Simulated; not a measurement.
Correlation energies from several functionals, in hartree. Species: Cr [Ar] 3d5 4s1; Pb4+ [Xe] 4f14 5d10; Eu+ [Xe] 4f7 6s1. Method: non-relativistic Kohn-Sham, PBE, spin-polarised, spherical densities, point nucleus; computed with a radial shooting solver on a logarithmic mesh with Libxc functionals. Every spin shell is full or empty, so the densities are truly spherical. Functionals are evaluated on that one density, not self-consistently.

| functional | Cr | Pb4+ | Eu+ |
|---|---|---|---|
| PW92 | -1.9372 | -8.3682 | -6.1351 |
| VWN5 | -1.9469 | -8.4024 | -6.1615 |
| PZ | -1.9270 | -8.3754 | -6.1277 |
| Chachiyo | -1.9004 | -8.2801 | -6.0525 |
| PBE | -0.98345 | -4.9276 | -3.4994 |
| PW91 | -1.0736 | -5.2879 | -3.7719 |
| OP (B88) | -0.96754 | -4.2623 | -3.1345 |
| r2SCAN | -1.0007 | -4.9430 | -3.5557 |
| B95 | -1.1539 | -6.1382 | -4.3199 |

Run times: 3 timed runs behind this took 0.14 to 0.28 s of wall time each, on one thread (processor not recorded).
